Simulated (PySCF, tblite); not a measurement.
Parent: `[CH3:1][CH:2]([CH3:3])[P@H:4](=[S:5])[CH2:6][SiH3:7]` with C1–C2–P4–S5 62°, C2–P4–C6–Si7 -163°, C4H13PSSi.

Structures optimised with GFN2-xTB, isolated species. One conformer each, not checked by frequencies here.

| coordinate of the parent | value |
| --- | --- |
| C1–C2 | 1.522 Å |
| C2–C3 | 1.523 Å |
| C2–P4 | 1.860 Å |
| P4=S5 | 1.929 Å |
| P4–C6 | 1.822 Å |
| C6–Si7 | 1.912 Å |
| C1–C2–C3 | 111.9° |
| C1–C2–P4 | 108.9° |
| C3–C2–P4 | 107.4° |
| C2–P4–S5 | 115.6° |
| C2–P4–C6 | 107.2° |
| S5–P4–C6 | 115.8° |
| P4–C6–Si7 | 109.9° |

**Question.** How does the shared frame change in `[CH2:1]=[CH:2][P@H:3](=[S:4])[CH:5]([CH3:6])[CH3:7]` with C1–C2–P3–S4 5°, C2–P3–C5–C6 -167°, C5H11PS? Atoms pair as C1 = C7, C2 = C5, C3 = C6, P4 = P3, S5 = S4, C6 = C2 (parent first).

**Answer.** 
```json
{"parent": "C1–C2", "relative": "C7–C5", "value in the relative": "1.522 Å", "change": "0.000"}
{"parent": "C2–C3", "relative": "C5–C6", "value in the relative": "1.523 Å", "change": "0.000"}
{"parent": "C2–P4", "relative": "C5–P3", "value in the relative": "1.860 Å", "change": "0.000"}
{"parent": "P4=S5", "relative": "P3=S4", "value in the relative": "1.928 Å", "change": "-0.001"}
{"parent": "P4–C6", "relative": "P3–C2", "value in the relative": "1.814 Å", "change": "-0.008"}
{"parent": "C1–C2–C3", "relative": "C7–C5–C6", "value in the relative": "112.2°", "change": "+0.3"}
{"parent": "C1–C2–P4", "relative": "C7–C5–P3", "value in the relative": "108.1°", "change": "-0.8"}
{"parent": "C3–C2–P4", "relative": "C6–C5–P3", "value in the relative": "107.8°", "change": "+0.4"}
{"parent": "C2–P4–S5", "relative": "C5–P3–S4", "value in the relative": "116.7°", "change": "+1.1"}
{"parent": "C2–P4–C6", "relative": "C5–P3–C2", "value in the relative": "104.9°", "change": "-2.3"}
{"parent": "S5–P4–C6", "relative": "S4–P3–C2", "value in the relative": "116.5°", "change": "+0.7"}
```

Of the parent's bonds, P4–C6 changes most (-0.008 Å). Bonds of the relative outside the shared frame: C1=C2 1.323 Å. Point group C1 → C1.

**Question.** How does the shared frame change in `[CH3:1][CH2:2][CH2:3][P@H:4](=[S:5])[CH2:6][SiH3:7]` with C1–C2–C3–P4 -62°, C2–C3–P4–S5 -44°, C3–P4–C6–Si7 -169°, C4H13PSSi? Atoms pair as C2 = C3, C3 = C2, P4 = P4, S5 = S5, C6 = C6, Si7 = Si7 (parent first).

**Answer.** 
| parent | relative | value in the relative | change |
| --- | --- | --- | --- |
| C2–C3 | C3–C2 | 1.523 Å | 0.000 |
| C2–P4 | C3–P4 | 1.845 Å | -0.015 |
| P4=S5 | P4=S5 | 1.930 Å | +0.001 |
| P4–C6 | P4–C6 | 1.823 Å | +0.001 |
| C6–Si7 | C6–Si7 | 1.911 Å | -0.001 |
| C3–C2–P4 | C2–C3–P4 | 111.5° | +4.1 |
| C2–P4–S5 | C3–P4–S5 | 115.3° | -0.3 |
| C2–P4–C6 | C3–P4–C6 | 104.6° | -2.6 |
| S5–P4–C6 | S5–P4–C6 | 116.2° | +0.4 |
| P4–C6–Si7 | P4–C6–Si7 | 110.1° | +0.2 |

Of the parent's bonds, C2–P4 changes most (-0.015 Å). Bonds of the relative outside the shared frame: C1–C2 1.521 Å. Point group C1 → C1.

**Question.** How does the shared frame change in `[CH3:1][CH:2]([CH3:3])[PH:4](=[S:5])[CH:6]([CH3:7])[CH3:8]` with C1–C2–P4–S5 -56°, C2–P4–C6–C7 69°, C6H15PS? Atoms pair as C1 = C7, C2 = C6, C3 = C8, P4 = P4, S5 = S5, C6 = C2 (parent first).

**Answer.** 
```
  parent  relative  value in the relative  change
   C1–C2     C7–C6                1.522 Å   0.000
   C2–C3     C6–C8                1.524 Å  +0.001
   C2–P4     C6–P4                1.860 Å   0.000
   P4=S5     P4=S5                1.930 Å  +0.001
   P4–C6     P4–C2                1.857 Å  +0.035
C1–C2–C3  C7–C6–C8                 111.8°    -0.1
C1–C2–P4  C7–C6–P4                 108.8°    -0.1
C3–C2–P4  C8–C6–P4                 107.0°    -0.4
C2–P4–S5  C6–P4–S5                 115.0°    -0.6
C2–P4–C6  C6–P4–C2                 108.7°    +1.5
S5–P4–C6  S5–P4–C2                 115.3°    -0.5
```

Of the parent's bonds, P4–C6 changes most (+0.035 Å). Bonds of the relative outside the shared frame: C1–C2 1.526, C2–C3 1.523 Å. Point group C1 → C1.

All values are computed, not measured.

Time and hardware: 4 timed runs behind this (inputs of 18 to 23 atoms) took 0.45 to 27 s of wall time each, on one thread of Arm Neoverse V1 or Arm Neoverse V2 (where recorded). Some hosts were shared with other jobs.
